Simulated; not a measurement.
Reaction (formal exchange of groups at the Al–Br bond): `[F][AlH][Br]` + `N=CO` → `N=[C](O)[AlH][F]` + HBr

Isolated molecules relaxed with PBE0-D4/def2-TZVP; ΔE leaves out vibrations. CCSD(T)/CBS is the MP2 limit (def2-TZVPP, def2-QZVPP) plus CCSD(T) − MP2 in def2-TZVPP, frozen cores. This one scheme is used for every species. Functionals use def2-TZVPP. B3LYP here is the variant with VWN-RPA as its local correlation; programs differ in this. For Br outer-core shells are correlated without core-valence functions, which leaves a few kJ/mol of doubt a bond. Scalar relativity is left out up to krypton. One conformer a species, not always the lowest.

`[F][AlH][Br]`:

Z-matrix (Å, degrees):
```
Al
F 1 1.641
Br 1 2.237 2 117.7
H 1 1.563 2 119.7 3 -180.0
```

`N=CO`:

Cartesian coordinates in Å:
```
N 0.721 -0.594 -0.451
C -0.226 -0.078 0.197
O -0.499 1.229 0.138
H 0.779 -1.593 -0.285
H -0.926 -0.584 0.866
H 0.150 1.620 -0.465
```

`N=[C](O)[AlH][F]`:

Z-matrix (Å, degrees):
```
C
O 1 1.349
Al 1 1.968 2 122.3
N 1 1.270 2 126.9 3 179.8
H 2 0.969 1 109.8 3 -179.7
F 3 1.648 1 118.9 2 1.9
H 3 1.567 1 122.4 2 -178.2
H 4 1.027 1 114.4 2 -0.1
```

HBr:

Z-matrix (Å, degrees):
```
Br
H 1 1.420
```

Problem. Is it downhill or uphill in electronic energy at CCSD(T)/CBS, and by how much? (An estimate is asked.)

Solution. Computed: Uphill: ΔE = +43.2 kcal/mol.

Problem. What do these levels give: B3LYP-D4, CAM-B3LYP-D4, ωB97X-V, revPBE, r2SCAN, B3LYP, CCSD/def2-TZVPP, CCSD(T)/def2-TZVPP, HF/def2-QZVPP, MP2/def2-QZVPP, SCS-MP2/def2-QZVPP, CCSD/CBS(def2)? (Estimate.)

Solution. The calculation gave: B3LYP-D4 41.8, CAM-B3LYP-D4 42.3, ωB97X-V 42.8, revPBE 41.2, r2SCAN 43.8, B3LYP 42.4, CCSD/def2-TZVPP 43.1, CCSD(T)/def2-TZVPP 42.2, HF/def2-QZVPP 48.1, MP2/def2-QZVPP 44.2, SCS-MP2/def2-QZVPP 43.9, CCSD/CBS(def2) 44.1 kcal/mol.

Largest T1 diagnostic among the species: 0.015.

Leaving LDA and LC-ωPBE aside and taking each functional with its dispersion term where it has one, the values, not all of them listed here, spread over 5.4 kcal/mol, from BLYP-D4 to r2SCAN0-D4. From BLYP to BHLYP (50 % exact exchange), in def2-TZVPP and without D4, ΔE moves by +4.5 kcal/mol. In def2-TZVPP, CCSD(T) changes the Hartree–Fock value by −5.9 kcal/mol (the triples alone add −0.8 kcal/mol) and MP2 changes it by −4.4 kcal/mol.

Wall-clock times of runs on species here (2 to 8 atoms): BLYP-D4/def2-TZVPP single point (4 runs), 0.44 to 2.2 s each; CAM-B3LYP-D4/def2-TZVPP single point (4 runs), 0.53 to 3.2 s each; B3LYP-D4/def2-TZVPP single point (4 runs), 0.55 to 4.2 s each; PBE0-D4/def2-TZVP relaxation (4 runs), 2.5 to 27 s each; MP2/def2-QZVPP single point (2 runs), 2.8 to 18 s each; CCSD(T)/def2-QZVPP single point (2 runs), 6.5 s to 9.2 min each. They ran on 2 threads of various AMD EPYC and Arm Neoverse processors (where recorded). Some hosts were shared, and the program was a development build.
